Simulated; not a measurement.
Reactions of `F[SiH2][O][GeH3]`.

Computed with an electronic-structure code on PBE0-D4/def2-TZVP structures; ΔE is electronic, products minus reactants. CBS: MP2 limit from def2 TZ/QZ plus the TZ coupled-cluster correction, frozen cores. This one scheme is used for every species, atoms too. DFT in def2-TZVPP. No spin–orbit coupling; open shells (•) take unrestricted orbitals. Spin–orbit coupling would lower the free atoms: a little for F, O, Si; clearly for Ge. For Ge outer-core shells are correlated without core-valence functions, so the limit isn't a true one: a few kJ/mol of doubt a bond, and 10 to 20 or more in all where bonds break to atoms. Scalar relativity is left out up to krypton. Each species was taken in one conformer, which may not be the lowest.

```
                                                                      reaction  ωB97X-V (eV)  CCSD/CBS(def2) (eV)  PBE0-D4 (eV)  CCSD(T)/CBS(def2) (eV)
                             `F[SiH2][O][GeH3]` + H₂ → `[SiH3][O][GeH3]` + H–F          1.44                 1.42          1.35                    1.43
                                  `F[SiH2][O][GeH3]` → `[OH][GeH3]` + `F[SiH]`          3.53                 3.48          3.46                    3.47
                        `F[SiH2][O][GeH3]` + CH₃OH → `CO[SiH2][O][GeH3]` + H–F          0.50                 0.48          0.46                    0.45
                               `F[SiH2][O][GeH3]` → F• + Ge• + 5 H• + O• + Si•         31.27                30.97         30.40                   31.33
                           `F[SiH2][O][GeH3]` + CH₄ → `C[SiH2][O][GeH3]` + H–F          1.65                 1.64          1.54                    1.61
`F[SiH2][O][GeH3]` + `N[Si](F)(Cl)Cl` → `F[SiH2]N[Si](F)(Cl)Cl` + `[OH][GeH3]`          0.61                 0.63          0.56                    0.60
                                    `F[SiH2][O][GeH3]` → `O[SiH2]F` + `[GeH2]`          2.22                 2.10          2.15                    2.14
                                   `F[SiH2][O][GeH3]` → `[OH][GeH]([F])[SiH3]`          1.69                 1.82          1.57                    1.77
                  `F[SiH2][O][GeH3]` + `N=C=O` → `O=C=N[SiH2]F` + `[OH][GeH3]`          0.29                 0.30          0.26                    0.31
                           `F[SiH2][O][GeH3]` + NH₃ → `N[SiH2][O][GeH3]` + H–F          0.98                 0.97          0.90                    0.95
```

Largest T1 diagnostic: 0.018, for `N=C=O`.

Wall times of runs on species here (2 to 13 atoms): PBE0-D4/def2-TZVPP single point (19 runs), 0.05 to 13 s each on 2 to 4 threads, plus one NVIDIA H100 GPU for one of the runs; wB97X-V/def2-TZVPP single point (19 runs), 0.15 to 25 s each on 2 to 4 threads, plus one NVIDIA H100 GPU for one of the runs; PBE0-D4/def2-TZVP relaxation (19 runs), 0.15 to 74 s each on 2 to 4 threads, plus one NVIDIA H100 GPU for 2 of the runs; PBE0-D4/def2-TZVP vibrational analysis (17 runs), 0.15 s to 2.5 min each on 2 to 4 threads, plus one NVIDIA H100 GPU for one of the runs. They ran on various AMD EPYC, Arm Neoverse and Intel Xeon processors (where recorded). Some hosts and some GPUs were shared, so the times are rough. The program was a development build.
